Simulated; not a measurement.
Reactions of `C=CCN([SiH3])C=C`.

Isolated molecules relaxed with PBE0-D4/def2-TZVP; ΔE leaves out vibrations. CCSD(T)/CBS is the MP2 limit (def2-TZVPP, def2-QZVPP) plus CCSD(T) − MP2 in def2-TZVPP, frozen cores. This one scheme is used for every species. Functionals use def2-TZVPP. B3LYP here is the variant with VWN-RPA as its local correlation; programs differ in this. For Se outer-core shells are correlated without core-valence functions, which leaves a few kJ/mol of doubt a bond. Scalar relativity is left out up to krypton. One conformer a species, not always the lowest.

```json
{"reaction": "`C=CCN([SiH3])C=C` + H–F → `C=CCF` + `C=CN[SiH3]`", "PBE-D4 (kJ/mol)": "17", "B3LYP-D4 (kJ/mol)": "14", "PBE0-D4 (kJ/mol)": "19", "HF/CBS(def2) (kJ/mol)": "-16"}
{"reaction": "`C=CCN([SiH3])C=C` + `BNB` → `BN(B)CC=C` + `C=CN[SiH3]`", "PBE-D4 (kJ/mol)": "5", "B3LYP-D4 (kJ/mol)": "6", "PBE0-D4 (kJ/mol)": "5", "HF/CBS(def2) (kJ/mol)": "0"}
{"reaction": "`C=CCN([SiH3])C=C` + `FBF` → `C=CB(F)F` + `C=CN(C)[SiH3]`", "PBE-D4 (kJ/mol)": "-52", "B3LYP-D4 (kJ/mol)": "-53", "PBE0-D4 (kJ/mol)": "-53", "HF/CBS(def2) (kJ/mol)": "-62"}
{"reaction": "`C=CCN([SiH3])C=C` + `CCNC(C)(C)C` → `C=CN(CC)C(C)(C)C` + `C=CCN[SiH3]`", "PBE-D4 (kJ/mol)": "-2", "B3LYP-D4 (kJ/mol)": "0", "PBE0-D4 (kJ/mol)": "-1", "HF/CBS(def2) (kJ/mol)": "9"}
{"reaction": "`C=CCN([SiH3])C=C` + `CC[SeH]` → `C=C[Se]CC` + `C=CN(C)[SiH3]`", "PBE-D4 (kJ/mol)": "-9", "B3LYP-D4 (kJ/mol)": "-4", "PBE0-D4 (kJ/mol)": "-4", "HF/CBS(def2) (kJ/mol)": "9"}
{"reaction": "`C=CCN([SiH3])C=C` + `CC[SeH]` → `C=C[Se]CC` + `C=CCN[SiH3]`", "PBE-D4 (kJ/mol)": "3", "B3LYP-D4 (kJ/mol)": "5", "PBE0-D4 (kJ/mol)": "5", "HF/CBS(def2) (kJ/mol)": "4"}
```

**Question.** Give the CCSD(T)/CBS values in the same order. (Estimate.)

**Answer.** The calculation gave: 28, 6, -50, 1, -2, 0 kJ/mol.

Largest T1 diagnostic: 0.013, for `FBF`.

Wall-clock times of runs on species here (2 to 26 atoms): PBE-D4/def2-TZVPP single point (14 runs), 0.2 to 13 s each on 2 to 4 threads, plus one NVIDIA H100 GPU for 4 of the runs; PBE0-D4/def2-TZVP vibrational analysis (10 runs), 1.2 s to 4.2 min each on 2 to 4 threads, plus one NVIDIA H100 GPU for one of the runs. They ran on AMD EPYC 7R13 or Intel Xeon Platinum 8259CL (where recorded). Some hosts and some GPUs were shared, and the program was a development build.
